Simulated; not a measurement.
PBE against PBE0 for H4Si3, multiplicity 1. Each level is taken at its own relaxed geometries (where no basis is named, def2-TZVP; DFT functionals carry a dispersion term only where D3 is named).

The structure compared is the lowest at PBE0 among those that both levels reach and that pass the checks made (modes over 15 cm⁻¹, clear bonding, no singlet with degenerate open orbitals and, where defined, T1 under 0.022 for singlets or 0.03 for open shells and <S²> within 0.1 of the pure value). Its geometry at PBE0:

```xyz
7

Si    -1.0096    -0.9572    -0.0487
Si    -0.8028     1.1372     0.0078
Si     1.1141    -0.1107     0.0251
H     -1.8763    -2.1654    -0.1000
H     -1.4165     2.4925     0.0258
H      2.0255    -0.1688    -1.1538
H      1.9657    -0.2276     1.2437
```
Charge 0, spin multiplicity 1.

At PBE another end ([Si]1[SiH2][SiH2]1; Cs) lies 1.3 kcal/mol lower; it is left out because the other level gives no like end that passes the checks.

```
quantity                                 PBE   PBE0  PBE − PBE0
-------------------------------------  -----  -----  ----------
mean Si–H bond (Å)                     1.501  1.490      +0.012
shortest Si–Si bond (Å)                2.124  2.105      +0.018
longest Si–Si bond (Å)                 2.303  2.287      +0.016
highest mode (cm⁻¹)                     2119   2204         -84
harmonic zero-point energy (kcal/mol)  20.08  20.99       -0.91
```

The ab initio and DFT runs are restricted. Only some starts were tried; other isomers or loose complexes may lie lower. Modes are matched by rank, not by symmetry. 

PBE0 is itself an approximate functional, so these are differences between two approximations. Differences are taken before rounding.
Bonds are judged by distance (1.2 times the sum of covalent radii, 1.32 for bridging hydrogen, 1.5 where pieces are held stiffly; atoms across a flat four-ring of two O, N, S or halogen bridges, and doubly bridged s-block atoms, are not joined).
